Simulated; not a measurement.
Values are calculated unless marked as measured or tabulated.
Problem. The mean radii <r> (bohr) of the occupied orbitals of an atom or ion are listed with their occupations. Level of theory: scalar-relativistic Kohn-Sham, exchange-only B88, spin-polarised, spherical densities, finite nucleus; Fermi nuclear charge, rms radius of each element as measured or else 0.836 A^(1/3) + 0.57 fm (a radial shooting solver on a logarithmic mesh with Libxc functionals).

orbital  occ.      <r>
1s up       1  0.01051
1s down     1  0.01051
2s up       1  0.04408
2s down     1  0.04408
2p up       3  0.04358
2p down     3  0.04358
3s up       1   0.1147
3s down     1   0.1147
3p up       3   0.1231
3p down     3   0.1231
3d up       5   0.1133
3d down     5   0.1133
4s up       1   0.2449
4s down     1   0.2449
4p up       3   0.2720
4p down     3   0.2720
4d up       5   0.2808
4d down     5   0.2808
4f up       7   0.2679
4f down     7   0.2679
5s up       1   0.4873
5s down     1   0.4873
5p up       3   0.5599
5p down     3   0.5598
5d up       5   0.6365
5d down     5   0.6354
6s up       1    1.020
6p up       3    1.267
5f up       7   0.7966
6p down     3    1.255
5f down     7   0.7879
6d up       5    1.724

Name the element and its charge. Open shells, if any, are filled with parallel spins first.

Solution. Z = 108, hassium, charge +4: Hs4+ in [Xe] 4f14 5d10 5f14 6s1 6p6 6d5. The 1s radius gives Z: for a bare nucleus <r> = (2 gamma + 1)/(2Z) with gamma = sqrt(1 - (Z/c)^2), 0.01033 bohr for Z = 108, and screening makes it slightly larger (0.01051 here). The occupations add up to 104, and the charge is Z minus that.

The calculation behind this needed 0.37 s on one thread of Arm Neoverse V2. The host was shared with other jobs.
